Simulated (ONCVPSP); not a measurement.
**Transferability test, ONCV potential for C**

C (Z = 6), optimised norm-conserving Vanderbilt (ONCV), made with ONCVPSP 4.0.1 (PBE, scalar-relativistic). Core [He], reference 2s2 (charge +2). Waves: 2s: rc 0.95 bohr, ncon 5, nbas 9, qcut 7.7 1/bohr, 2 projectors, debl 2.4 Ha; p scattering state at 0.17 Ha: rc 0.70 bohr, ncon 4, nbas 7, qcut 11.7 1/bohr, 1 projector. Local part: polynomial inside 0.65 bohr (lpopt 5, dvloc0 3 Ha). Core correction: Teter function, fcfact 2.5, rcfact 1.4.

In the p channel the program set the typed energies aside and used 0.050 Ha.

Energies are relative to the spin-unpolarised reference configuration 2s2; without spin polarisation the order of configurations can differ from experiment. Not all tests gave a result: 1 of 4 tests not solved or not reliable.

```csv
valence configuration,charge,ΔE all-electron (eV),error AE − PS (meV)
2s2 2p2,0,-35.017,+56
2s2 2p1,+1,-24.156,+31
2s1,+3,48.194,+49
```

Levels in the configuration 2s1:

| level | all-electron (eV) | pseudo (eV) |
| --- | --- | --- |
| 2s | -56.106 | -55.964 |

The ONCVPSP run behind this took 2 s on one thread (processor not recorded).
